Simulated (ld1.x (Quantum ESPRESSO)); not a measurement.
**u(r) = r·R(r): atom against pseudo-atom (Po (Z = 84))**

Columns: radius, all-electron u(r) and pseudo u(r) of the 6p shell (level -13.02 eV) of polonium in the configuration [Xe] 4f14 5d10 6s2 6p3; PBEsol, scalar-relativistic, TM semilocal scheme, ld1.x (Quantum ESPRESSO) 7.5.

```json
{"r (bohr)": "0.093", "all-electron": "-0.1051", "pseudo": "0.0037"}
{"r (bohr)": "0.185", "all-electron": "-0.0228", "pseudo": "0.0144"}
{"r (bohr)": "0.278", "all-electron": "0.2024", "pseudo": "0.0315"}
{"r (bohr)": "0.370", "all-electron": "0.1643", "pseudo": "0.0533"}
{"r (bohr)": "0.463", "all-electron": "-0.0202", "pseudo": "0.0785"}
{"r (bohr)": "0.555", "all-electron": "-0.1997", "pseudo": "0.1052"}
{"r (bohr)": "0.648", "all-electron": "-0.3101", "pseudo": "0.1324"}
{"r (bohr)": "0.740", "all-electron": "-0.3388", "pseudo": "0.1588"}
{"r (bohr)": "0.833", "all-electron": "-0.3010", "pseudo": "0.1850"}
{"r (bohr)": "0.925", "all-electron": "-0.2187", "pseudo": "0.2110"}
{"r (bohr)": "1.018", "all-electron": "-0.1099", "pseudo": "0.2388"}
{"r (bohr)": "1.110", "all-electron": "0.0081", "pseudo": "0.2695"}
{"r (bohr)": "1.203", "all-electron": "0.1270", "pseudo": "0.3055"}
{"r (bohr)": "1.295", "all-electron": "0.2376", "pseudo": "0.3475"}
{"r (bohr)": "1.388", "all-electron": "0.3385", "pseudo": "0.3967"}
{"r (bohr)": "1.480", "all-electron": "0.4257", "pseudo": "0.4509"}
{"r (bohr)": "1.573", "all-electron": "0.5004", "pseudo": "0.5083"}
{"r (bohr)": "1.665", "all-electron": "0.5613", "pseudo": "0.5627"}
{"r (bohr)": "1.758", "all-electron": "0.6105", "pseudo": "0.6106"}
{"r (bohr)": "1.850", "all-electron": "0.6480", "pseudo": "0.6480"}
{"r (bohr)": "1.943", "all-electron": "0.6757", "pseudo": "0.6757"}
{"r (bohr)": "2.035", "all-electron": "0.6941", "pseudo": "0.6941"}
{"r (bohr)": "2.128", "all-electron": "0.7049", "pseudo": "0.7049"}
{"r (bohr)": "2.220", "all-electron": "0.7087", "pseudo": "0.7087"}
{"r (bohr)": "2.313", "all-electron": "0.7068", "pseudo": "0.7068"}
{"r (bohr)": "2.405", "all-electron": "0.6999", "pseudo": "0.6999"}
```

Q: How many radial nodes do the two functions have?

A: The all-electron 6p function has n − l − 1 = 4 (the table is too coarse to show those close to the nucleus); the pseudo-wave has 0, since the states of the same l below it are removed with the core.

Q: At about which radius was the pseudo-wave matched?

A: 1.85 bohr, where the columns begin to agree (steps of 0.09 bohr).

Q: Where does each function peak?

A: Outermost all-electron maximum near 2.22 bohr, pseudo maximum near 2.22 bohr (to the table’s step).

Q: Is the pseudo-wave norm-conserving?

A: Yes: the TM semilocal scheme keeps the norm inside the radius equal to the all-electron one, which fixes the energy derivative of the logarithmic derivative at the level.

Cost: the run behind this took 4.5 s of wall time on one thread (processor not recorded).
